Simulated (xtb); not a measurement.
xtb input (GFN-FF):

```bash
xtb mol.xyz --gfnff --opt tight --chrg 1 --uhf 0
```
mol.xyz:
```
5

S     -0.81280242    -0.12519103     0.56065771
S      0.89726807     0.12289137    -0.59284163
H     -1.70325745    -0.52859580    -0.37989177
H      1.63475489    -0.58119172     0.29133482
H     -1.28294775     1.14658208     0.60349966
```

Output:

```
           -------------------------------------------------
          |                Calculation Setup                |
           -------------------------------------------------

          ==================== Thresholds ====================
          CN  :   150.00000
          rep :   500.00000
          disp:  2500.00000
          HB1 :   250.00000
          HB2 :   450.00000

          Pauling EN used:
          Z : 1  EN :  2.20
          Z :16  EN :  2.58
          electric field strengths (au): 0.000

           -------------------------------------------------
          |           Force Field Initialization            |
           -------------------------------------------------

          distances ...
          ----------------------------------------
          generating topology and atomic info file ...
          pair mat ...
          computing topology distances matrix with Floyd-Warshall algo ...
          making topology EEQ charges ...
          #fragments for EEQ constrain: 1
          ----------------------------------------
          generating topology and atomic info file ...
          pair mat ...
          computing topology distances matrix with Floyd-Warshall algo ...
          making topology EEQ charges ...
          #fragments for EEQ constrain: 1
          rings ...
          # BATM   4
          # H in HB   3

  atom   neighbors  erfCN metchar sp-hybrid imet pi  qest     coordinates
    1  S       3    2.78   0.00         3    0    0   0.132   -1.535974   -0.236577    1.059490
    2  S       2    1.92   0.00         3    0    0   0.231    1.695591    0.232231   -1.120308
    3  H       1    0.97   0.00         0    0    0   0.214   -3.218690   -0.998901   -0.717891
    4  H       1    0.97   0.00         0    0    0   0.209    3.089239   -1.098293    0.550543
    5  H       1    0.97   0.00         0    0    0   0.214   -2.424420    2.166726    1.140449

          #atoms :   5
          #bonds :   4
          #angl  :   4
          #tors  :   2
          #nmol  :   1
          #optfrag :   1
           -------------------------------------------------
          |                   G F N - F F                   |
          |          A general generic force-field          |
          |                  Version 1.0.3                  |
           -------------------------------------------------
          Number of HB bonds (bound hydrogen)     18
          Number of HB bonds (unbound hydrogen)   0
          Number of XB bonds                      0

 E+G (total)                   0 d,  0 h,  0 min,  0.000 sec
[...]

   *** GEOMETRY OPTIMIZATION CONVERGED AFTER 8 ITERATIONS ***

------------------------------------------------------------------------
 total energy gain   :        -0.0107794 Eh       -6.7642 kcal/mol
 total RMSD          :         0.2691205 a0        0.1424 Å
 total power (kW/mol):        -3.5376747 (step)********** (real)
------------------------------------------------------------------------

 ANCopt (total)                0 d,  0 h,  0 min,  0.002 sec
 optimizer setup                ...        0 min,  0.000 sec (  6.579%)
 model hessian                  ...        0 min,  0.000 sec ( 10.923%)
 ANC generation                 ...        0 min,  0.000 sec ( 12.752%)
 coordinate transformation      ...        0 min,  0.000 sec (  2.068%)
 single point calculation       ...        0 min,  0.000 sec ( 19.436%)
 optimization log               ...        0 min,  0.000 sec ( 13.024%)
 hessian update                 ...        0 min,  0.000 sec (  3.536%)
 rational function              ...        0 min,  0.000 sec ( 14.501%)

================
 final structure:
================
5
 xtb: 6.7.1
S           -0.92949949729087       -0.17998556734103        0.70387587212794
S            0.86121462804719        0.09268561768151       -0.52597749236232
H           -1.71352072491174       -0.45458251459065       -0.42690414806787
H            1.82366135205123       -0.58192579920675        0.21184510368651
H           -1.30884041789581        1.15830316345693        0.51991945461573

 Bond Distances (Angstroems)
 ---------------------------
S1-S2=2.1894         S1-H3=1.4031         S1-H5=1.4031         S2-S1=2.1894         S2-H4=1.3877         H3-S1=1.4031
H4-S2=1.3877         H5-S1=1.4031
 S  H  Rav=1.3980 sigma=0.0073  Rmin=1.3877  Rmax=1.4031     3
 S  S  Rav=2.1894 sigma=0.0000  Rmin=2.1894  Rmax=2.1894     1

 selected bond angles (degree)
 --------------------
H3-S1-S2= 91.64                H5-S1-S2= 91.64                H5-S1-H3= 85.98                H4-S2-S1=102.01

 selected dihedral angles (degree)
 ---------------------------------
H4-S2-S1-H3=223.01            H4-S2-S1-H5=136.99
           -------------------------------------------------
          |                Final Singlepoint                |
           -------------------------------------------------
         :::::::::::::::::::::::::::::::::::::::::::::::::::::
         ::                     SUMMARY                     ::
         :::::::::::::::::::::::::::::::::::::::::::::::::::::
         :: total energy               1.008374704134 Eh    ::
         :: gradient norm              0.000186055484 Eh/a0 ::
         ::.................................................::
         :: bond energy               -0.426742677224 Eh    ::
         :: angle energy               0.005405873860 Eh    ::
         :: torsion energy             0.008405367768 Eh    ::
         :: repulsion energy           0.009756625288 Eh    ::
         :: electrostat energy         1.412969101698 Eh    ::
         :: dispersion energy         -0.001419581185 Eh    ::
         :: HB energy                  0.000000000000 Eh    ::
         :: XB energy                  0.000000000000 Eh    ::
         :: bonded atm energy         -0.000000006072 Eh    ::
         :: external energy            0.000000000000 Eh    ::
         :: add. restraining           0.000000000000 Eh    ::
         :: total charge               1.000000000000 e     ::
         :::::::::::::::::::::::::::::::::::::::::::::::::::::

           -------------------------------------------------
          |                Property Printout                |
           -------------------------------------------------

molecular dipole:
                 x           y           z       tot (Debye)
 q only:       -0.307      -0.009       0.146       0.864
           -------------------------------------------------
          |                Geometry Summary                 |
           -------------------------------------------------

      molecular mass/u    :       67.1533971
   center of mass at/Å    :       -0.0505970      -0.0398564       0.0895198
  moments of inertia/u·Å² :        0.5584819E+01   0.8344177E+02   0.8533587E+02
rotational constants/cm⁻¹ :        0.3018474E+01   0.2020287E+00   0.1975445E+00

 * 3 selected distances

     #   Z          #   Z                                           value/Å
     1  16 S        3   1 H                                       1.4031239
     2  16 S        4   1 H                                       1.3877272 (min)
     1  16 S        5   1 H                                       1.4031239 (max)

 * 1 distinct bonds (by element types)

   Z      Z             #   av. dist./Å        max./Å        min./Å
   1 H   16 S           3     1.3979916     1.4031239     1.3877272

optimized geometry written to: xtbopt.xyz

           -------------------------------------------------
          | TOTAL ENERGY                1.008374704134 Eh   |
          | GRADIENT NORM               0.000186055484 Eh/α |
           -------------------------------------------------
########################################################################
[WARNING] Runtime exception occurred
-1- gfnff_setup: Could not read topology file.
########################################################################

------------------------------------------------------------------------
------------------------------------------------------------------------
 total:
Note: The following floating-point exceptions are signalling: IEEE_UNDERFLOW_FLAG IEEE_DENORMAL
normal termination of xtb
 SCF:
 ANC optimizer:
```

It need not be the lowest isomer of its formula.
